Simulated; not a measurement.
`F[SiH2][SiH](F)F` + `N=CF` → `F/C=N/[SiH2]F` + `F[SiH2]F`  (cleavage of the Si–Si bond)

Computed with an electronic-structure code on PBE0-D4/def2-TZVP structures; ΔE is electronic, products minus reactants. CCSD(T)/CBS adds triple-zeta CCSD(T) − MP2 to the extrapolated MP2 energy (def2 sets, frozen cores). This one scheme is used for every species. Functionals use def2-TZVPP. B3LYP here is the variant with VWN-RPA as its local correlation; programs differ in this. One conformer a species, not always the lowest.

```
             level  ΔE (kJ/mol)  difference from CCSD(T)/CBS
         revPBE-D4        -74.3                         18.7
               PBE        -74.1                         18.9
            revPBE        -71.6                         21.4
             B3LYP        -91.0                          2.0
       HF/def2-SVP       -102.5                         -9.5
      MP2/def2-SVP       -102.9                         -9.9
     HF/def2-TZVPP       -106.7                        -13.7
    MP2/def2-TZVPP       -105.7                        -12.7
SCS-MP2/def2-TZVPP       -104.1                        -11.1
   CCSD/def2-TZVPP        -94.7                         -1.7
       CCSD(T)/CBS        -93.0                            0
```

Largest T1 diagnostic among the species: 0.013.

Leaving LDA and LC-ωPBE aside and taking each functional with its dispersion term where it has one, the values, not all of them listed here, spread over 23.6 kJ/mol, from B2PLYP to PBE-D4. LDA lies −7.2 kJ/mol from PBE without D4. From BLYP to BHLYP (50 % exact exchange), in def2-TZVPP and without D4, ΔE moves by −13.5 kJ/mol.

CCSD(T)/CBS has its own doubt, a few kJ/mol and more with outer-core shells, so smaller differences from it don't rank the levels.

Wall times of runs on species here (5 to 8 atoms): revPBE-D4/def2-TZVPP single point (4 runs), 0.45 to 2.4 s each; PBE-D4/def2-TZVPP single point (4 runs), 0.55 to 3.2 s each; PBE0-D4/def2-TZVPP single point (4 runs), 0.6 to 3.2 s each; CCSD(T)/def2-SVP single point (4 runs), 0.3 to 4.6 s each; CCSD(T)/def2-TZVPP single point (4 runs), 1.7 s to 2.1 min each; PBE0-D4/def2-TZVP vibrational analysis (4 runs), 4.1 s to 2.3 min each. They ran on 2 to 4 threads of various AMD EPYC and Arm Neoverse processors. The hosts were shared, and the program was a development build.
